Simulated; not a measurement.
An input meant for [Ga(NMe2)H3]- (C2H9GaN⁻) (charge -1, singlet).

```yaml
crystal:
  periodic: [false, false, false]
  atoms:
    - {symbol: Ga, position_ang: [-0.004596, -0.009335, -1.067219]}
    - {symbol: N, position_ang: [0.122233, 0.260623, 0.102401]}
    - {symbol: C, position_ang: [0.643959, -0.351843, 0.527486]}
    - {symbol: C, position_ang: [-0.602448, 0.442603, 0.613159]}
    - {symbol: H, position_ang: [0.820605, -0.045405, 1.310693]}
    - {symbol: H, position_ang: [1.404414, -0.417410, 0.186123]}
    - {symbol: H, position_ang: [0.371482, -1.059446, 0.670283]}
    - {symbol: H, position_ang: [-1.168394, 0.787667, 0.213340]}
    - {symbol: H, position_ang: [-0.966060, -0.206989, 0.779126]}
    - {symbol: H, position_ang: [-0.478321, 0.782174, 1.308504]}
    - {symbol: H, position_ang: [0.896620, -0.079147, -1.668007]}
    - {symbol: H, position_ang: [-0.615940, 0.723325, -1.433932]}
    - {symbol: H, position_ang: [-0.558225, -1.007524, -1.162071]}
basis:
  gaussian: {orbitals: cc-pVDZ}
total_charge: -1
hamiltonian: {xc: {name: B3LYP}, dispersion: d3bj}
scf: {lower_state_search: off}
output: {forces: true}
```

```sh
$ dft run in.yaml --threads 2 --pin off --events-out ev --progress --plain --max-ram 4352MiB
```

Shortened log:

```
Functional definition: B3LYP
1110 factors; integrals over basis functions are off by at most 1.0e-3 eV
mean field evaluation 1: about -55978.8567 eV, gradient 1.1e2 eV
mean field evaluation 2: about -55889.9421 eV, gradient 2.4e2 eV
mean field evaluation 4: about -56001.4680 eV, gradient 2.1e1 eV
mean field evaluation 8: about -56002.4522 eV, gradient 1.2e0 eV
mean field evaluation 16: about -56002.4553 eV, gradient 1.4e-5 eV
mean field -56002.45529280 eV, -2058.0522721829 hartree, gradient 3.7e-6 eV, S^2 0.000000; 0 other end points of the search recorded, 0 dependent functions left out
reference -56002.45553496 eV, -2058.0522810821 hartree; 30, 30 occupied and 84, 84 virtual orbitals, 1110 factors
Total energy: -56003.01523920 eV, -2058.0728498335 hartree
Atom 0 at    -0.004596    -0.009335    -1.067219 Å, force    -1.974697   -21.510424   -64.738018 eV/Å
Atom 1 at     0.122233     0.260623     0.102401 Å, force    32.619013    59.223089   -22.349361 eV/Å
Atom 2 at     0.643959    -0.351843     0.527486 Å, force    57.106899   -40.842084    34.180189 eV/Å
Atom 3 at    -0.602448     0.442603     0.613159 Å, force   -56.264658    26.812518    37.384078 eV/Å
Atom 4 at     0.820605    -0.045405     1.310693 Å, force     5.933948     4.482616    18.841319 eV/Å
Atom 5 at     1.404414    -0.417410     0.186123 Å, force    19.578530    -4.176287    -6.667929 eV/Å
Atom 6 at     0.371482    -1.059446     0.670283 Å, force   -10.658856   -29.678319     6.298795 eV/Å
Atom 7 at    -1.168394     0.787667     0.213340 Å, force   -23.662744    15.371695   -12.626913 eV/Å
Atom 8 at    -0.966060    -0.206989     0.779126 Å, force   -18.143289   -27.713578     9.504561 eV/Å
Atom 9 at    -0.478321     0.782174     1.308504 Å, force     3.396090    13.138038    26.773972 eV/Å
Atom 10 at     0.896620    -0.079147    -1.668007 Å, force    19.268260    -1.718446   -12.827027 eV/Å
Atom 11 at    -0.615940     0.723325    -1.433932 Å, force   -18.675300    21.957858   -12.283279 eV/Å
Atom 12 at    -0.558225    -1.007524    -1.162071 Å, force    -8.523196   -15.346675    -1.490388 eV/Å
Dipole moment:     0.162137     0.190628     0.378941 e Å
Checks for a lower state left out: stability, starts, cluster_reference, orbital_swaps, neighbouring_geometries, increment
```

Task: Something in this input is off. What?

Result: The geometry is squeezed to about two thirds of its size. Self-consistency was reached. The result belongs to that input, not to the species as meant. The highest occupied level of an anion often lies above zero with these methods, and sets without diffuse functions describe the outer electron poorly.

Time and hardware: the calculation behind this (13 atoms in its input) took 2.8 s of wall time on 2 threads of Arm Neoverse V2. The host was shared with other jobs. The program was a development build.
